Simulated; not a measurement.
Reactions of BF5Si, SMILES `FB(F)[Si](F)(F)F`.

Gas-phase electronic energies from the program, PBE0-D4/def2-TZVP geometries. CCSD(T)/CBS adds triple-zeta CCSD(T) − MP2 to the extrapolated MP2 energy (def2 sets, frozen cores). This one scheme is used for every species. For Ge, Se outer-core shells are correlated without core-valence functions, which leaves a few kJ/mol of doubt a bond. Scalar relativity is left out up to krypton. One conformer a species, not always the lowest.

(1) Order these by ΔE at CCSD(T)/CBS, lowest first. (Estimate.)
A. `FB(F)[Si](F)(F)F` + `CC(=O)O` → `CC(=O)OB(F)F` + `F[SiH](F)F`
B. `FB(F)[Si](F)(F)F` + `C[SeH]` → `C[Se]B(F)F` + `F[SiH](F)F`
C. `FB(F)[Si](F)(F)F` + `[SiH3][NH][GeH3]` → `FB(F)N[SiH3]` + `F[Si](F)(F)[GeH3]`
D. `FB(F)[Si](F)(F)F` + H₂ → `F[SiH](F)F` + `FBF`
E. `FB(F)[Si](F)(F)F` + `CCO` → `CCOB(F)F` + `F[SiH](F)F`

Largest T1 diagnostic: 0.015, for `CC(=O)O`.

Results:

(1) E (-40.8 kcal/mol), C (-34.8 kcal/mol), A (-29.6 kcal/mol), B (-22.8 kcal/mol), D (-14.3 kcal/mol).

Wall-clock times of runs on species here: PBE0-D4/def2-TZVP vibrational analysis (13 runs), 0.15 s to 4.2 min each. They ran on 2 to 4 threads of various Arm Neoverse and Intel Xeon processors (where recorded). Some shared hosts; development build.
